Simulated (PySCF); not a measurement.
## Electric field gradients of In(NCMe)H3 ([H][In]([H])([H])<-[N]#CC, C2H6InN)

Bonds: In1-N2 2.433 Å, N2-C3 1.153 Å, C3-C4 1.448 Å. In1 carries H8, H9, H10; C4 carries H5, H6, H7.

[PySCF 2.14 with density-fitted X2C routines: field gradients with picture change; PBE0/pcSseg-1 (x2c-TZVPall-2c with s functions decontracted on In), 2c X2C, spin–orbit coupling included (SNSO), no solvent, finite nuclei, structure from PBE0-D3(BJ)/def2-SVP]

Quadrupole moments (barn): 115In 0.77, 14N 0.02044.

**Question.** Give Vzz, the asymmetry η and eQq/h.

**Answer.** 
```tsv
nucleus	atoms	Vzz (au)	η	eQq/h (MHz)
115In	In1	5.903	0.00	1068.0
14N	N2	-0.689	0.00	-3.31
```

**Question.** What do the heavy atoms' gradients become without picture change?

**Answer.** 
```json
{"atoms": "In1", "with picture change": "5.903", "without": "6.474"}
```

Vzz in au. Without picture change the untransformed operator acts on decoupled orbitals, whose amplitude near the nucleus is too large.

Time and hardware: the PySCF run behind this (10 atoms in its input) needed 61 s (wall time) on one thread of AMD EPYC 7R13, with a peak memory of 1.2 GiB. The host was shared, so the time is rough.
